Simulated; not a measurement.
Reaction (isomerisation): `BC(=C)O[SiH2]F` → `BO[SiH](F)C=C`

Calculated with an electronic-structure code (gas phase, PBE0-D4/def2-TZVP geometries, no zero-point term in ΔE). CCSD(T)/CBS adds triple-zeta CCSD(T) − MP2 to the extrapolated MP2 energy (def2 sets, frozen cores). DFT in def2-TZVPP. B3LYP here is the variant with VWN-RPA as its local correlation; programs differ in this. Each species was taken in one conformer, which may not be the lowest.

`BC(=C)O[SiH2]F`:

Cartesian coordinates in Å:
```
B -1.403 0.621 -0.137
C -0.360 -0.439 -0.521
C -0.662 -1.384 -1.425
O 0.891 -0.457 0.036
Si 1.486 0.586 1.153
F 2.968 0.080 1.419
H -1.147 1.471 0.669
H -2.479 0.594 -0.651
H 0.050 -2.148 -1.718
H -1.645 -1.388 -1.876
H 1.562 1.965 0.623
H 0.739 0.501 2.427
```

`BO[SiH](F)C=C`:

Cartesian coordinates in Å:
```
B -0.340 1.941 -1.728
O -0.819 1.066 -0.820
Si -0.435 -0.489 -0.447
F -1.686 -1.362 -0.903
C -0.166 -0.650 1.364
C 0.972 -1.151 1.837
H -0.836 3.031 -1.776
H 0.561 1.619 -2.457
H 0.751 -0.937 -1.212
H -0.934 -0.331 2.066
H 1.768 -1.482 1.175
H 1.164 -1.256 2.901
```

```
         level  ΔE (kJ/mol)
      B3LYP-D4       -183.7
MP2/def2-TZVPP       -194.2
```

Question: What does CCSD(T)/CBS give? (An estimate is asked.)

Answer: the program gave: -192.1 kJ/mol. The listed levels differ from it by 8.4, -2.1 kJ/mol.

Largest T1 diagnostic among the species: 0.013.

From PBE to PBE0 (25 % exact exchange), in def2-TZVPP and without D4, ΔE moves by −6.5 kJ/mol. In def2-TZVPP, CCSD(T) changes the Hartree–Fock value by +7.3 kJ/mol (the triples alone add +2.9 kJ/mol) and MP2 changes it by +3.6 kJ/mol.

CCSD(T)/CBS has its own doubt, a few kJ/mol and more with outer-core shells, so smaller differences from it don't rank the levels.

Wall-clock times of runs on species here (12 atoms): PBE0-D4/def2-TZVPP single point (2 runs), 2.9 to 3.3 s each; B3LYP-D4/def2-TZVPP single point (2 runs), 4.5 to 5.5 s each; PBE0-D4/def2-TZVP relaxation (2 runs), 33 to 48 s each; CCSD(T)/def2-TZVPP single point (2 runs), 3.8 to 4.6 min each. They ran on 4 threads of Arm Neoverse V1 or Arm Neoverse V2. The hosts were shared, and the program was a development build.
